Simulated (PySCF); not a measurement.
Species: C₈H₁₀O.
SMILES with atom numbers: `[CH3:1][CH2:2][O:3][c:4]1[cH:5][cH:6][cH:7][cH:8][cH:9]1` (hydrogens: H10, H11, H12 on C1; H13, H14 on C2; H15 on C5; H16 on C6; H17 on C7; H18 on C8; H19 on C9)

Computed with PySCF at CAM-B3LYP/def2-SVPD, non-relativistic, on one gas-phase PBE0-D3(BJ)/def2-SVP geometry that isn't relaxed in the solvent. The solvent is an IEF-PCM continuum (Bondi radii, 1.10 Å for H, scaled by 1.2), and excitations are vertical TDDFT with non-equilibrium linear response and a frozen core. Specific hydrogen bonds and non-electrostatic terms are outside this model.

Gas-phase singlets (H = HOMO, L = LUMO):

| state | E (eV) | λ (nm) | f | leading configurations |
| --- | --- | --- | --- | --- |
| S1 | 5.181 | 239 | 0.032 | H→L 77%, H-1→L+1 19% |
| S2 | 5.931 | 209 | 0.088 | H→L+1 72%, H-1→L 24% |
| S3 | 6.433 | 193 | 0.004 | H→L+2 72%, H→L+3 18% |
| S4 | 6.865 | 181 | 0.021 | H→L+3 67%, H→L+2 10% |
| S5 | 6.921 | 179 | 0.748 | H-1→L 71%, H→L+1 24% |

Question: Give the list for chloroform (ε = 4.711), n² = 2.09.

Answer: 
```
state  E (eV)  λ (nm)      f  leading configurations  change by rank (eV)
   S1   5.159     240  0.050    H→L 80%, H-1→L+1 16%               -0.022
   S2   5.878     211  0.135    H→L+1 76%, H-1→L 20%               -0.053
   S3   6.496     191  0.004    H→L+2 74%, H→L+3 12%               +0.063
   S4   6.728     184  0.868    H-1→L 75%, H→L+1 21%               -0.137
   S5   6.848     181  0.510    H-1→L+1 79%, H→L 15%               -0.073
```

Question: How does the list change in water (ε = 78.36)?

Answer: 
```tsv
state	E (eV)	λ (nm)	f	leading configurations	change by rank (eV)
S1	5.169	240	0.045	H→L 80%, H-1→L+1 17%	-0.012
S2	5.892	210	0.125	H→L+1 75%, H-1→L 21%	-0.039
S3	6.507	191	0.004	H→L+2 77%, H→L+3 9%	+0.074
S4	6.771	183	0.839	H-1→L 74%, H→L+1 21%	-0.094
S5	6.883	180	0.479	H-1→L+1 78%, H→L 16%	-0.038
```

Question: How do the frontier levels move from gas to water?

Answer: 
```csv
orbital,gas (eV),solvent (eV),change (eV),"Löwdin shares, gas","Löwdin shares, solvent"
LUMO+2,1.35,1.54,+0.19,"C2 19 %, C1 18 %, H13 10 %, H14 10 %","C2 15 %, C1 14 %, C9 8 %, H14 6 %"
LUMO+1,1.26,1.16,-0.10,"C7 20 %, C4 20 %, C6 14 %, C9 11 %","C7 20 %, C4 20 %, C6 14 %, C9 11 %"
LUMO,0.85,0.75,-0.10,"C8 20 %, C5 19 %, C6 17 %, C9 16 %","C8 20 %, C5 20 %, C6 17 %, C9 15 %"
HOMO,-7.61,-7.72,-0.11,"O3 20 %, C7 20 %, C4 15 %, C5 12 %","O3 21 %, C7 19 %, C4 14 %, C5 12 %"
HOMO-1,-8.51,-8.63,-0.12,"C9 22 %, C6 22 %, C5 19 %, C8 18 %","C9 22 %, C6 21 %, C5 19 %, C8 18 %"
HOMO-2,-10.51,-10.47,+0.04,"O3 25 %, C2 15 %, C7 11 %, C8 8 %","O3 21 %, C2 18 %, C7 9 %, H13 8 %"
HOMO-3,-10.66,-10.67,-0.01,"O3 26 %, C4 11 %, C9 10 %, C2 8 %","O3 25 %, C4 10 %, C9 10 %, C2 10 %"
```

The HOMO–LUMO gap goes from 8.46 to 8.47 eV.

Conformer computed: `[CH3:1][CH2:2][O:3][c:4]1[cH:5][cH:6][cH:7][cH:8][cH:9]1`: C1–C2–O3–C4 180°, C2–O3–C4–C5 180°.

Time and hardware: 3 timed runs behind this (TDDFT CAM-B3LYP/def2-SVPD; inputs of 19 atoms) took 62 s to 5.4 min of wall time each, on one thread (processor not recorded).
